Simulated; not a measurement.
Values are calculated unless marked as measured or tabulated.
All-electron atom: Fm+ in [Rn] 5f12 7s1 (the NIST ground configuration). Level of theory: scalar-relativistic Kohn-Sham, r2SCAN, spin-polarised, spherical densities, finite nucleus; open shells are filled with parallel spins first (spin-orbit coupling, left out, can overturn this in heavy ions); meta-GGA in the generalised Kohn-Sham scheme; Fermi nuclear charge, rms radius 5.89 fm (estimated from 0.836 A^(1/3) + 0.57 fm); hard spherical wall at 4 bohr (a radial shooting solver on a logarithmic mesh with Libxc functionals).

Normalised radial functions P(r) = r R(r), r in bohr:

r           5f up  5f down  6d down
0.002083   0.0000   0.0000   0.0001
0.002779   0.0000   0.0000   0.0002
0.003706   0.0000   0.0000   0.0004
0.004904   0.0000   0.0000   0.0008
0.006541   0.0000   0.0000   0.0017
0.008724   0.0001   0.0001   0.0035
0.01154    0.0004   0.0004   0.0069
0.0154     0.0011   0.0011   0.0137
0.02037    0.0028   0.0028   0.0258
0.02717    0.0073   0.0073   0.0467
0.03624    0.0182   0.0181   0.0787
0.04794    0.0419   0.0418   0.1183
0.06395    0.0917   0.0914   0.1548
0.08529    0.1817   0.1811   0.1578
0.1128     0.3123   0.3112   0.0940
0.1505     0.4616   0.4601  -0.0468
0.2007     0.5412   0.5392  -0.1930
0.2656     0.4358   0.4340  -0.2090
0.3543     0.0744   0.0734  -0.0200
0.4725    -0.4484  -0.4476   0.2524
0.6252    -0.8778  -0.8743   0.3412
0.8338    -1.0289  -1.0237   0.1124
1.112     -0.8936  -0.8913  -0.3035
1.472     -0.6372  -0.6408  -0.6501
1.963     -0.3831  -0.3891  -0.7879
2.618     -0.1948  -0.1977  -0.6621
3.464     -0.0627  -0.0628  -0.2856

5f up: eigenvalue -8.960 eV, 1 radial node at r = 0.370 bohr, <r> = 1.10 bohr, 90 % of the charge inside 1.78 bohr. 5f down: eigenvalue -7.263 eV, 1 radial node at r = 0.370 bohr, <r> = 1.11 bohr, 90 % of the charge inside 1.79 bohr. 6d down (empty): eigenvalue 0.713 eV, 3 radial nodes at r = 0.138, 0.362, 0.906 bohr, <r> = 2.12 bohr, 90 % of the charge inside 2.97 bohr.

Timing: the calculation behind this took 0.4 s (wall time) on one thread (processor not recorded).
